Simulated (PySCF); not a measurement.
The PySCF input:
```python
from pyscf import gto, scf, cc

mol = gto.Mole()
mol.atom = '''
    B     0.22957163   -0.29821455    0.21153081
    C     1.61918442   -0.79650464   -0.34017557
    H     1.81096487   -1.84323171   -0.11103093
    H     2.41071647   -0.22954066    0.15328198
    H     1.75461904   -0.65246211   -1.41089001
    C    -0.30452865   -0.81964118    1.60068439
    H    -0.91198446   -1.71133455    1.43497408
    H    -0.94671632   -0.10290097    2.11108434
    H     0.48957583   -1.11381762    2.28443149
    P    -0.73057203    1.04788340   -0.70915548
    H    -2.01457503    0.60063626   -0.45927678
    H    -0.66981288    0.52234797   -1.98594911
'''
mol.basis = 'def2-svp'
mol.verbose = 4
mol.max_memory = 1800
mol.build()

mf = scf.RHF(mol)
mf.kernel()

mycc = cc.CCSD(mf, frozen=8)
mycc.kernel()
print('E(CCSD) = %.10f' % mycc.e_tot)
```

### Question
What number of basis functions does PySCF with CCSD/def2-SVP give?

### Answer
100

### Question
What is the computed nuclear repulsion energy (CCSD/def2-SVP)?

### Answer
146.4956 Eh

### Question
What SCF-reference Mulliken (on the basis functions themselves) charges in atom order does CCSD/def2-SVP give?

### Answer
B1 0.17, C2 -0.18, H3 0.04, H4 0.05, H5 0.04, C6 -0.19, H7 0.05, H8 0.04, H9 0.04, P10 0.02, H11 -0.04, H12 -0.04

### Question
Estimate the MP2 correlation energy that CCSD/def2-SVP returns for this input.

### Answer
-0.4979 Eh

### Question
Estimate the T1 diagnostic that CCSD/def2-SVP returns for this input.

### Answer
0.012

### Question
Predict the SCF-reference HOMO energy from CCSD/def2-SVP.

### Answer
-9.66 eV
